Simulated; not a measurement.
Program: an electronic-structure code. Geometries: PBE0-D4/def2-TZVP. ΔE: electronic, gas phase. CCSD(T)/CBS adds triple-zeta CCSD(T) − MP2 to the extrapolated MP2 energy (def2 sets, frozen cores). This one scheme is used for every species. DFT in def2-TZVPP. One conformer a species, not always the lowest.

Reaction (substitution at a C–B bond): `OBCF` + `CB(O)O` → `CB(O)OCF` + `BO`

`OBCF`:

Z-matrix (Å, degrees):
```
C
B 1 1.572
F 1 1.389 2 112.6
H 1 1.098 2 110.8 3 -121.2
H 1 1.098 2 110.7 3 121.1
O 2 1.352 1 116.8 3 179.8
H 2 1.201 1 122.0 3 -0.2
H 6 0.960 2 113.6 1 180.0
```

`CB(O)O`:

Cartesian coordinates in Å:
```
C 0.965 0.201 -0.756
B -0.239 -0.070 0.207
O -1.220 -0.935 -0.200
O -0.274 0.586 1.410
H 1.178 -0.659 -1.394
H 0.718 1.037 -1.420
H 1.868 0.481 -0.212
H -1.952 -1.051 0.410
H -1.044 0.410 1.956
```

`CB(O)OCF`:

Z-matrix (Å, degrees):
```
C
B 1 1.565
H 1 1.093 2 111.6
H 1 1.095 2 111.2 3 118.9
H 1 1.090 2 111.0 3 -121.2
O 2 1.357 1 120.2 3 126.2
O 2 1.384 1 123.9 3 -54.7
H 6 0.962 2 112.0 1 -179.6
C 7 1.374 2 121.8 1 4.9
F 9 1.374 7 110.0 2 80.4
H 9 1.092 7 108.4 2 -162.2
H 9 1.095 7 112.2 2 -38.8
```

`BO`:

```xyz
5

B    -0.338   -0.035    0.248
O     0.697   -0.472   -0.496
H    -1.019   -0.871    0.768
H    -0.552    1.141    0.371
H     1.211    0.237   -0.891
```

Problem. Is it downhill or uphill in electronic energy at CCSD(T)/CBS, and by how much? (An estimate is asked.)

Solution. The calculation gave: Uphill: ΔE = +38.8 kJ/mol.

Problem. What do these levels give: PBE-D4, r2SCANh-D4, BHLYP-D4, HF/def2-SVP, CCSD/def2-TZVPP, HF/def2-QZVPP? (Best estimate.)

Solution. Computed: PBE-D4 39.4, r2SCANh-D4 37.4, BHLYP-D4 34.4, HF/def2-SVP 24.6, CCSD/def2-TZVPP 35.6, HF/def2-QZVPP 31.2 kJ/mol.

Problem. What do rigid-rotor, harmonic-oscillator terms from PBE0-D4/def2-TZVP frequencies (298.15 K, 1 bar) make of the CCSD(T)/CBS value? (An estimate is asked.)

Solution. The program gave: ΔZPE = -0.2 kJ/mol, ΔH = +38.5 kJ/mol, ΔS = -17 J/(mol·K), ΔG = +43.6 kJ/mol. Modes under 50 cm⁻¹ make the entropy rough.

Largest T1 diagnostic among the species: 0.014.

In def2-TZVPP, CCSD(T) changes the Hartree–Fock value by +3.2 kJ/mol (the triples alone add −1.3 kJ/mol) and MP2 changes it by +5.4 kJ/mol. From BLYP to BHLYP (50 % exact exchange), in def2-TZVPP and without D4, ΔE moves by −3.4 kJ/mol.

Wall-clock times of runs on species here (5 to 12 atoms): PBE-D4/def2-TZVPP single point (4 runs), 0.75 to 2.8 s each; BHLYP-D4/def2-TZVPP single point (4 runs), 0.66 to 3.3 s each; r2SCANh-D4/def2-TZVPP single point (4 runs), 1.3 to 4.4 s each; MP2/def2-QZVPP single point (2 runs), 16 to 19 s each; PBE0-D4/def2-TZVP relaxation (4 runs), 3.9 to 83 s each; PBE0-D4/def2-TZVP vibrational analysis (4 runs), 13 s to 3.7 min each. They ran on 2 to 4 threads of Arm Neoverse V1 or Intel Xeon Platinum 8488C (where recorded). Some hosts were shared with other jobs. The program was a development build.
